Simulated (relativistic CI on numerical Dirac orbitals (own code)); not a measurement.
Radial Dirac CI calculation of Lv⁸⁵⁺.

Command:

```sh
python run_levels.py task.json out
```

Input:

```
atom Lv  Z=116  charge=85  electrons=31
nucleus A=293  rms_radius_fm=6.1226
hamiltonian dirac-coulomb  breit=on  qed=off  c_scale=10
orbitals kli  potential=per-configuration
slater_scale 1.2
correlation none
mixing on
grid step=0.0125 r_max=2
scf mixing=0.4 start=green max_iterations=150 tolerance=2e-08 node_fill=0.05
configurations
  [Ar] 3d10 4s2 4p
  [Ar] 3d10 4s2 4d
  [Ar] 3d10 4s 4p2
  [Ar] 3d10 4s2 4f
  [Ar] 3d10 4p3
end
```

Output:

```
SCF 1: [Ar] 3d10 4s2 4p
 iter      energy (Ha)   residual   last orbital (Ha)
    1    -36831.159370   7.70e+00   -341.60445
    2    -36960.066218   4.51e+00   -307.41921
    3    -37025.730699   1.56e-01   -264.19381
    4    -37025.883300   7.58e-02   -264.10605
    5    -37025.905371   9.52e-04   -263.60487
    6    -37025.905360   2.10e-04   -263.60979
    7    -37025.905355   2.40e-06   -263.61091
    8    -37025.905355   3.62e-07   -263.61090
    9    -37025.905355   9.68e-09   -263.61090
SCF 2: [Ar] 3d10 4s2 4d
 iter      energy (Ha)   residual   last orbital (Ha)
    1    -36818.267310   7.72e+00   -339.12574
    2    -36948.711584   4.53e+00   -301.07159
    3    -37015.062509   1.60e-01   -253.51913
    4    -37015.227058   7.59e-02   -253.58996
    5    -37015.248485   9.08e-04   -253.01836
    6    -37015.248473   5.91e-05   -253.02567
    7    -37015.248471   3.02e-06   -253.02603
    8    -37015.248471   1.30e-07   -253.02601
    9    -37015.248471   1.32e-08   -253.02601
SCF 3: [Ar] 3d10 4s 4p2
 iter      energy (Ha)   residual   last orbital (Ha)
    1    -36823.776730   7.72e+00   -341.60445
    2    -36953.686999   4.52e+00   -307.27371
    3    -37019.746520   1.56e-01   -263.89974
    4    -37019.904180   7.70e-02   -263.81307
    5    -37019.925542   7.00e-04   -263.30950
    6    -37019.925544   7.85e-05   -263.31289
    7    -37019.925545   2.85e-06   -263.31310
    8    -37019.925545   1.22e-08   -263.31308
SCF 4: [Ar] 3d10 4s2 4f
 iter      energy (Ha)   residual   last orbital (Ha)
    1    -36803.763609   7.72e+00   -335.56347
    2    -36936.118924   4.52e+00   -293.59762
    3    -37003.314106   1.64e-01   -242.11189
    4    -37003.511913   4.82e-02   -241.96896
    5    -37003.517448   1.94e-03   -241.31724
    6    -37003.517445   1.21e-04   -241.34013
    7    -37003.517444   4.54e-06   -241.34162
    8    -37003.517445   3.65e-07   -241.34158
    9    -37003.517445   2.72e-08   -241.34158
   10    -37003.517445   8.22e-11   -241.34158
SCF 5: [Ar] 3d10 4p3
 iter      energy (Ha)   residual   last orbital (Ha)
    1    -36815.634355   7.74e+00   -341.60445
    2    -36946.596498   4.53e+00   -307.13260
    3    -37013.084206   1.57e-01   -263.60675
    4    -37013.248104   7.86e-02   -263.52532
    5    -37013.269334   9.07e-04   -263.01054
    6    -37013.269353   1.31e-05   -263.01611
    7    -37013.269354   2.12e-06   -263.01594
    8    -37013.269354   9.33e-09   -263.01592
orbital energies (Ha): 3s -513.1095  3p1/2 -500.5702  3p3/2 -499.9023  3d3/2 -477.2326  3d5/2 -477.0387  4s -269.7122  4p1/2 -263.8594  4p3/2 -263.6109
configuration averages (Ha): Dirac-Coulomb, Breit, QED
  4s2 4p                      -37025.905355    0.636277    0.000000
  4s2 4d                      -37015.248471    0.634458    0.000000
  4s 4p2                      -37019.925545    0.637253    0.000000
  4s2 4f                      -37003.517445    0.633115    0.000000
  4p3                         -37013.269354    0.638257    0.000000
levels: no., configuration, term, J, E (cm-1), weight
   1 4s2 4p                 2P*  1/2              0.0  0.99
   2 4s2 4p                 2P*  3/2          53318.5  0.99
   3 4s 4p2                 4P   1/2        1067194.1  0.99
   4 4s 4p2                 4P   3/2        1087821.0  1.00
   5 4s 4p2                 4P   5/2        1116071.3  0.99
   6 4s 4p2                 2D   3/2        1390101.7  0.95
   7 4s 4p2                 2D   5/2        1394150.0  0.94
   8 4s 4p2                 2S   1/2        1624719.5  0.93
   9 4s 4p2                 2P   1/2        1738661.0  0.93
  10 4s 4p2                 2P   3/2        1768351.6  1.00
  11 4s2 4d                 2D   3/2        2449231.3  0.95
  12 4s2 4d                 2D   5/2        2463482.2  0.95
  13 4p3                    4S*  3/2        2651545.5  0.99
  14 4p3                    2D*  3/2        2832535.5  0.95
lowest total energy -37025.579071 Ha
end: converged
```

Against the reference input this run has: QED terms off, speed of light × 10, Slater scale 1.2. The reference run ends at -44371.797636 Ha with Breit and QED terms. With a changed speed of light or nuclear radius the levels are not those of the real ion, and the QED model is not rescaled.
